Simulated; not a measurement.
Saddle point of C2H8AlNO, closed shell (C₂H₈AlNO ([CH3][NH][Al]([CH3])[OH]) → CH₃AlO ([CH3][Al][O]) + CH₅N ([CH3][NH2]) (still joined by a long Al–N bond); bonds formed: N2–H5; bonds broken: O4–H5; bonds weakened to dative contacts: Al1–N2), PBE0-D4/def2-TZVP structure:

Al1  (0.468, -0.528, 0.902)
N2  (-0.547, 1.001, 0.231)
C3  (-0.298, 1.634, -1.060)
O4  (1.175, 0.572, 1.905)
H5  (0.221, 1.282, 1.106)
C6  (0.312, -2.348, 0.251)
H7  (-1.510, 1.125, 0.520)
H8  (0.774, 1.612, -1.266)
H9  (-0.612, 2.681, -1.063)
H10  (-0.811, 1.116, -1.875)
H11  (0.465, -2.393, -0.831)
H12  (-0.683, -2.754, 0.455)
H13  (1.046, -3.002, 0.725)
(Å)

Energies are electronic, without zero-point energy. Barriers and step energies count from the start structure reached by relaxing down the imaginary mode; all methods use the PBE0-D4 structures, on which another method's saddle can fall below an end. Program: an electronic-structure code. Basis: def2-TZVPP, with def2-QZVPP for the basis limit. Cores are frozen in the correlated methods. B3LYP uses VWN-RPA correlation. Extrapolation: Hartree–Fock as exp(−7.88 √X), correlation as X^−2.97.

| method | barrier (kJ/mol) | step energy (kJ/mol) |
| --- | --- | --- |
| SPW92 | 164.6 | 168.0 |
| PBE-D4 | ? | 162.3 |
| BLYP-D4 | ? | 161.5 |
| r2SCAN-D4 | 196.5 | 178.7 |
| B97M-V | 213.2 | 183.7 |
| PBE0-D4 | 201.3 | 183.7 |
| B3LYP-D4 | 205.8 | 179.7 |
| r2SCAN0-D4 | 213.0 | 193.3 |
| BHLYP-D4 | ? | 201.0 |
| CAM-B3LYP-D4 | 212.0 | 188.0 |
| wB97X-V | 212.7 | 187.9 |
| wB97M-V | 210.8 | 185.5 |
| B2PLYP | 204.6 | 177.1 |
| PBE-QIDH | 210.5 | 188.9 |
| RPA on PBE | 204.8 | 174.2 |
| HF | 273.5 | 224.3 |
| MP2 | 202.0 | 177.0 |
| CCSD | 223.7 | 192.4 |
| CCSD(T) | 210.9 | 182.6 |

Problem. Fill in the withheld barriers. (An estimate is asked for; the value comes from the calculation.)

Solution. Computed: BLYP-D4 186.8; PBE-D4 177.1; BHLYP-D4 232.2 kJ/mol. Each is the energy of the saddle less that of the start structure, by the same method.

For comparison, the barrier by CCSD(T) at an estimated basis limit (MP2 extrapolated from triple and quadruple zeta, plus CCSD(T) − MP2 in triple zeta) is 212.1 kJ/mol.

T1 diagnostic: at most 0.019.

Labels in which every atom is bracketed show which atoms are joined, not bond orders.

For scale, one of the runs: CCSD(T)/def2-TZVPP, 278 basis functions, launched by `dft run in.yaml --threads 8 --pin off --events-out ev --progress --plain --max-ram 19148MiB`. Time: 69 s of wall clock on 8 CPU threads of a Oxide Virtual Turin-like; the host was shared. Peak host memory: 7.9 GiB.
